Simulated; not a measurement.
Rh, 45 electrons, occupied as [Kr] 4d8 5s1 (the NIST ground configuration). All-electron calculation, scalar-relativistic Kohn-Sham, r2SCAN, spin-polarised, spherical densities, finite nucleus; open shells are filled with parallel spins first (spin-orbit coupling, left out, can overturn this in heavy ions); meta-GGA in the generalised Kohn-Sham scheme; Fermi nuclear charge, rms radius 4.4945 fm. Program: a radial shooting solver on a logarithmic mesh with Libxc functionals.

Normalised radial functions P(r) = r R(r), r in bohr:

```
   r/bohr * 4s down, o 4d up, + 4d down (the largest magnitude, 1.15, reaches the edge; | marks zero, & curves that meet)
 0.003623                             &  *
 0.004871                             &   *
 0.006549                             &   *
 0.008735                             &    *
  0.01174                             &     *
  0.01579                             &     *
  0.02123                             &    *
  0.02831                             &   *
  0.03807                             |&
  0.05118                          *  |&
  0.06881                      *      | &
  0.09178                   *         |   &
   0.1234                     *       |     &
   0.1659                             *       &
    0.223                             |         &
   0.2975                             |        &     *
      0.4                             |   &   *
   0.5377                    *    &   |
    0.723     *          &            |
    0.972  *       &                  |
    1.296          &*                 |
    1.743             &       *       |
    2.343                  &        * |
    3.151                       &     *
    4.202                          &  *
     5.65                            &*
    7.596                             &
    10.21                             &
```

4s down: eigenvalue -83.749 eV, 3 radial nodes at r = 0.0411, 0.165, 0.465 bohr, <r> = 0.983 bohr, 90 % of the charge inside 1.43 bohr. 4d up: eigenvalue -6.811 eV, 1 radial node at r = 0.465 bohr, <r> = 1.58 bohr, 90 % of the charge inside 2.59 bohr. 4d down: eigenvalue -4.831 eV, 1 radial node at r = 0.465 bohr, <r> = 1.59 bohr, 90 % of the charge inside 2.61 bohr.

The run behind this took 0.27 s on one thread (processor not recorded).
